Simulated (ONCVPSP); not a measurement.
## Pseudopotential generation for Th (Z = 90): ONCV, PBE, non-relativistic.

```
Element                 : Th
Generator               : ONCVPSP 4.0.1
Type                    : optimised norm-conserving Vanderbilt (ONCV)
Functional              : PBE
Relativity              : non-relativistic
Frozen core             : [Xe] 4f14 5d10
Valence charge          : 12
Reference configuration : 5f1 6s2 6p6 6d1 7s2
Partial waves           : 6s+7s: rc 2.75 bohr, ncon 4, nbas 8, qcut 4.3 1/bohr, 2 projectors; 6p: rc 2.80 bohr, ncon 4, nbas 7, qcut 5.6 1/bohr, 1 projector; 6d: rc 2.95 bohr, ncon 4, nbas 7, qcut 3.4 1/bohr, 2 projectors, debl 2.3 Ha; 5f: rc 1.70 bohr, ncon 3, nbas 7, qcut 8.5 1/bohr, 1 projector
Local potential         : polynomial inside 1.15 bohr (lpopt 1, dvloc0 0 Ha)
Core correction         : Teter function, fcfact 4.75, rcfact 1.7
```

All-electron outer shells of the reference configuration (PBE, non-relativistic, ld1.x):

```
shell  level (eV)  outermost node (bohr)  outermost maximum (bohr)
   5d      -93.77                   0.45                      0.83
   6s      -33.73                   0.92                      1.61
   6p      -20.97                   0.97                      1.78
   5f       -7.04                   0.45                      1.08
   6d       -3.72                   1.12                      2.37
   7s       -3.36                   2.09                      4.21
```

Results:

```json
{
 "Cutoffs needed": "31 Ha and 35 Ha (the cutoffs (Ha) at which the residual kinetic energy of the hardest occupied pseudo-wave falls to 1 and 0.1 mHa per electron)",
 "Ghost test": "ghosts flagged at negative energy: s at -182.3 eV, p at -77.3 eV; GHOST(+) flagged for d at 80.2 eV; a true bound ghost makes a file unfit for plane-wave use",
 "Largest excitation error": "-166 meV (all-electron minus pseudo) for 5f0 6s2 6p6 6d2 7s0, out of 4 test configurations",
 "rms error of d²Exc/dni dnj": "7.83 mHa without and 2.96 mHa with the model core"
}
```

Generation and tests took about 6.1 s on one core of a shared server CPU.
